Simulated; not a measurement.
Results of a calculation; reference values are marked as such.
Species: Hg5+. Configuration: [Xe] 4f14 5d6 6d1 (not the ground configuration). Code: a radial shooting solver on a logarithmic mesh with Libxc functionals. Model: scalar-relativistic Kohn-Sham, PBEsol, spin-polarised, spherical densities, finite nucleus; open shells are filled with parallel spins first (spin-orbit coupling, left out, can overturn this in heavy ions); Fermi nuclear charge, rms radius 5.4648 fm.

Normalised radial functions P(r) = r R(r), r in bohr:

```
   r/bohr * 5p down, o 5d up (the largest magnitude, 1.12, reaches the edge; | marks zero, & curves that meet)
 0.002109                             &
 0.003355                             &
 0.005293                             o*
 0.008351                             o *
  0.01318                             o   *
  0.02079                             |o    *
   0.0328                             | o     *
  0.05175                             |   o *
   0.0823                          *  |       o
   0.1299                  *          |      o
   0.2049                           o *
   0.3232                 o           |               *
     0.51                          o *|
   0.8047  *                          |                 o
     1.27        *                    |                       o
    2.019                        *    |          o
    3.186                             * o
    5.026                             &
     7.93                             &
```

5p down: eigenvalue -139.30 eV, 3 radial nodes at r = 0.0716, 0.207, 0.504 bohr, <r> = 1.01 bohr, 90 % of the charge inside 1.45 bohr. 5d up: eigenvalue -81.233 eV, 2 radial nodes at r = 0.189, 0.545 bohr, <r> = 1.27 bohr, 90 % of the charge inside 1.86 bohr.

The run behind this took 0.31 s of wall time on one thread (processor not recorded).
